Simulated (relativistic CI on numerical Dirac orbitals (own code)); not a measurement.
## Ions with 22 electrons, Pb60+ to Md79+

Computed by Dirac-Coulomb-Breit CI, KLI orbitals optimised for each configuration, a model potential for QED, unscaled Slater integrals (own radial code, finite nucleus).

Configuration list (outside the closed core [Ne]): 3s²3p⁶3d⁴, 3s²3p⁶3d²4s², 3s²3p⁵3d⁵, 3s3p⁶3d⁵, 3s²3p⁶3d³4s, 3p⁶3d⁶, 3s²3p⁶3d³4p. Levels of other configurations are missing.

Energies above each ion's lowest level, in eV. Levels are followed by their leading LS label, which can pass from one level to another where the coupling changes.

```csv
Ion,3s²3p⁶3d⁴ ³P0,3s²3p⁶3d⁴ ⁵D1,3s²3p⁶3d⁴ ⁵D2,3s²3p⁶3d⁴ ³F3,3s²3p⁶3d⁴ ⁵D0
Pb60+,0,107.74,126.1,129.69,225.81
Bi61+,0,114.53,133.22,136.83,239.54
At63+,0,129.03,148.39,152.05,268.87
Rn64+,0,136.77,156.45,160.13,284.5
Fr65+,0,144.84,164.84,168.55,300.81
Ra66+,0,153.25,173.58,177.31,317.81
Ac67+,0,162.03,182.66,186.43,335.52
Th68+,0,171.17,192.11,195.9,353.97
Pa69+,0,180.68,201.93,205.75,373.17
Cm74+,0,234.27,479.6,260.98,481.23
Bk75+,0,246.27,503.69,273.3,505.41
Cf76+,0,258.72,528.69,286.08,530.5
Es77+,0,271.64,554.63,299.31,556.52
Fm78+,0,285.04,581.53,313.03,583.5
Md79+,0,298.93,609.4,327.23,611.47
```

The lowest level keeps the configuration 3s²3p⁶3d⁴ and J = 0 throughout.

Between Z = 98 and 101 the energy of 3s²3p⁶3d⁴ ⁵D1 follows a local power law Z^4.8. For orientation: electrostatic splittings inside a shell grow about linearly with the screened charge, excitations that change n as its square, and fine structure as its fourth power; written in Z itself the exponents are larger, since the screened charge grows faster in proportion.

Run times: 15 timed runs behind this took 0.37 to 0.52 s of wall time each (median 0.46 s), on one thread (processor not recorded).
